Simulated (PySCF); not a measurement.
## LrF₂⁺: from structure and modes to constants

These are results of PBE0 in PySCF with Lr Stuttgart RSC 1997 with ECP60, F def2-SVP; scalar-relativistic core potentials, no spin–orbit coupling; density-fitted integrals, not measurements.

The singlet minimum has C2v symmetry. Masses (u): Lr 262.10969, F 18.99840.

```xyz
3
charge 1 multiplicity 1, angstrom
Lr    0.0000    0.0000   -0.1403
F     1.5298    0.0000    1.0288
F    -1.5298    0.0000    1.0288
```

Harmonic wavenumbers (cm⁻¹): 155.6 (a1, ×1), 655.4 (b2, ×1), 674.2 (a1, ×1).

**Question.** Find the principal moments of inertia and the rotational constants. What kind of rotor is it?

**Answer.** About the centre of mass I = 45.358, 88.919, 134.28 u Å². With B = 16.8576/I this gives 0.3717, 0.1896, 0.1255 cm⁻¹. The molecule is an asymmetric top with κ = -0.48.

**Question.** What is the harmonic zero-point energy?

**Answer.** Half the sum of all 3 wavenumbers, 1485/2 = 743 cm⁻¹, which is 8.9 kJ/mol (1 cm⁻¹ = 0.0119627 kJ/mol).

**Question.** Find the vibrational entropy and heat capacity at 298.15 K.

**Answer.** With u = 1.43878 ω/T, each mode gives S = R[u/(eᵘ−1) − ln(1−e⁻ᵘ)] and C = R u² eᵘ/(eᵘ−1)².
```
ω (cm⁻¹)      u  S (J/(mol K))  C (J/(mol K))
   155.6  0.751          10.89           7.93
   655.4  3.163           1.52           3.84
   674.2  3.253           1.42           3.68
```
The sums over all modes are S = 13.8 and C = 15.5 J/(mol K); the softest mode gives 79 % of the entropy.

Only a few start shapes were tried, so a lower isomer may exist. With an element this heavy the missing spin–orbit coupling can shift these numbers.

Run time: the PySCF run behind this (3 atoms in its input) took 37 s on 4 threads (processor not recorded).
